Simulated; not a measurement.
A geometry optimisation was started from the structure below. O(SiH3)2, start shape: bent 120.

```xyz
9

O      0.0000     0.0000    -0.9966
Si     1.6211     0.0000    -0.0607
H      1.3513     0.0000     1.3945
H      2.3977    -1.2082    -0.4178
H      2.3977     1.2082    -0.4178
Si    -1.6211     0.0000    -0.0607
H     -2.7465     0.0000    -1.0219
H     -1.7001    -1.2082     0.7904
H     -1.7001     1.2082     0.7904
```
Charge 0, spin multiplicity 1.

Calculation: PBE0/def2-TZVP, restricted.

After 10 energy evaluations the energy has fallen by 26.2 kcal/mol and the intended bonds are there, in a shape that is bent, 149°. The end point (Cs): first-order saddle, 54i cm⁻¹. The lowest imaginary mode moves mainly H4, H5, H3, H8, H9. The symmetry of the start probably held the run here.
Pushed off the saddle, the structure relaxes by a further 0.16 kcal/mol and now the bonds are those of the previous point, in a shape that is bent, 148° (now against before: another conformation, H–Si–O–Si torsions 50/70/170° against 0/60/120/180°). The end point (Cs): minimum.

Final distances O1–Si2 1.634 Å, O1–Si6 1.634 Å; angles at O1 148°.

Bonds are judged by distance (1.2 times the sum of covalent radii, 1.32 for bridging hydrogen, 1.5 where pieces are held stiffly; atoms across a flat four-ring of two O, N, S or halogen bridges, and doubly bridged s-block atoms, are not joined).
